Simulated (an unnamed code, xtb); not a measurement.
Final energies of CH9NSi2 (drawn as [SiH3]CN[SiH3]), multiplicity 1 in kcal/mol relative to the start "force-field geometry of the drawing", each level at its own relaxed geometry (xtb for GFN2-xTB, else the unnamed code in def2-TZVP; the unnamed code runs restricted). A star marks a level that ends at another structure (bonds, symmetry or shape) than PBE0. A few starts can't show that the lowest structure is among them.

The structure taken as zero, at PBE0/def2-TZVP:

```xyz
13

Si     1.9882     0.8626    -0.2390
C      0.6221    -0.4357    -0.1417
N     -0.5962     0.1219     0.4239
Si    -2.1539    -0.5415     0.1208
H      3.2738     0.2407    -0.6583
H      1.6214     1.9369    -1.1974
H      2.1672     1.4707     1.1096
H      0.9876    -1.3230     0.3977
H      0.4175    -0.7723    -1.1651
H     -0.4554     0.6148     1.2919
H     -2.3776    -0.5771    -1.3496
H     -2.3465    -1.9371     0.6209
H     -3.1481     0.3390     0.7863
```
Charge 0, spin multiplicity 1.

```csv
start,ends at PBE0 as,GFN2-xTB,PBE,PBE0
force-field geometry of the drawing,same bonds (C1),0.0,0.0,0.0
"torsions set: Si1-C2-N3-Si4 = 120 deg, H5-Si1-C2-N3 = -120 deg, C2-N3-Si4-H11 = 0 deg",same bonds (C1); against the zero: nearly the same geometry,-0.3*,0.5*,0.0
"torsions set: Si1-C2-N3-Si4 = 60 deg, H5-Si1-C2-N3 = -60 deg, C2-N3-Si4-H11 = 0 deg","same bonds (C1); against the zero: another conformation, Si–C–N–Si torsions 44° against 156°",1.0,1.5,1.4
```

* torsions set: Si1-C2-N3-Si4 = 120 deg, H5-Si1-C2-N3 = -120 deg, C2-N3-Si4-H11 = 0 deg, GFN2-xTB: same bonds (C1); against PBE0: another conformation, Si–C–N–Si torsions 90° against 156°.
* torsions set: Si1-C2-N3-Si4 = 120 deg, H5-Si1-C2-N3 = -120 deg, C2-N3-Si4-H11 = 0 deg, PBE: same bonds (C1); against PBE0: another conformation, Si–C–N–Si torsions 106° against 156°.
